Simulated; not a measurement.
CH4Al, SMILES `[CH3][AlH-]` (charge -1, multiplicity 3).

Cartesian coordinates (Å):
SMILES: [CH3][AlH-]
```xyz
6

C     -0.6469    -0.0278    -0.0404
Al     1.2950    -0.5433    -0.3726
H     -0.9016    -0.0803     1.0247
H     -1.3266    -0.7023    -0.5713
H     -0.8593     0.9898    -0.3886
H      2.4394     0.3639     0.3482
```
Charge -1, spin multiplicity 3.

Q: Give the CASSCF energy and the corrected energy for frozen-core fic-MRCISD+Q@CASSCF(2e,2o)/aug-cc-pVTZ // B3LYP-D3(BJ)/def2-TZVPD.

A: 
The CASSCF energy comes out as -282.0907 Ha and the corrected energy is -282.3863 Ha. A triplet with two electrons in two orbitals is a single configuration, so the natural occupations are 1.00, 1.00 by construction and the CASSCF energy equals the ROHF energy. The weight of the reference comes out as 0.900.
